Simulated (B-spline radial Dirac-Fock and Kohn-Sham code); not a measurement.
## Elastic scattering of 200 keV electrons by the Rf atom

The computed values come from a radial finite-basis atomic code: relativistic (Dirac) partial waves in the static field of the Dirac-Fock atom with Furness-McCarthy exchange, without polarisation or absorption potentials.

Input file task.json (cfg lists n, l and occupation; rrms is the nuclear radius in fm):

```json
{"items": [{
  "Z": 104,
  "q": 0,
  "cfg": [[1, 0, 2], [2, 0, 2], [2, 1, 6], [3, 0, 2], [3, 1, 6], [3, 2, 10], [4, 0, 2], [4, 1, 6], [4, 2, 10], [4, 3, 14], [5, 0, 2], [5, 1, 6], [5, 2, 10], [5, 3, 14], [6, 0, 2], [6, 1, 6], [6, 2, 2], [7, 0, 2]],
  "A": 267,
  "rrms": 5.9532,
  "do": "elastic",
  "energies": [[200000, 0]],
  "theta": [0, 1, 2, 3, 5, 7, 10, 15, 20, 25, 30, 40, 50, 60, 70, 80, 90, 100, 110, 120, 130, 140, 150, 160, 170, 180]
}]}
```

Launch: `python xray2_run.py task.json out`

| θ (°) | dσ/dΩ (a₀²/sr) | Sherman function |
| --- | --- | --- |
| 0 | 1450 | 0.000 |
| 1 | 158 | 0.000 |
| 2 | 28.6 | 0.000 |
| 3 | 8.37 | 0.000 |
| 5 | 1.65 | 0.000 |
| 7 | 0.540 | 0.000 |
| 10 | 0.163 | 0.000 |
| 15 | 0.0390 | 0.001 |
| 20 | 0.0137 | 0.008 |
| 25 | 0.00603 | 0.020 |
| 30 | 0.00310 | 0.037 |
| 40 | 0.00114 | 0.069 |
| 50 | 0.000580 | 0.063 |
| 60 | 0.000364 | 0.004 |
| 70 | 0.000257 | -0.095 |
| 80 | 0.000194 | -0.215 |
| 90 | 0.000152 | -0.341 |
| 100 | 0.000122 | -0.460 |
| 110 | 0.000100 | -0.561 |
| 120 | 8.40e-05 | -0.632 |
| 130 | 7.17e-05 | -0.660 |
| 140 | 6.26e-05 | -0.635 |
| 150 | 5.61e-05 | -0.551 |
| 160 | 5.17e-05 | -0.408 |
| 170 | 4.91e-05 | -0.217 |
| 180 | 4.83e-05 | 0.000 |

**Question.** What integrated cross sections go with this distribution?

**Answer.** The total elastic cross section is 0.764 a₀², the first transport cross section 0.00304 a₀² and the second, weighted with (3/2) sin²θ, 0.00652 a₀². The mean deflection is ⟨1 − cos θ⟩ = 0.00398, and 0.073 % of the collisions scatter beyond 90°.

Phase shifts modulo π (rad) for κ = −1 to −5: -1.439, 0.323, -0.284, -0.667, -0.942.
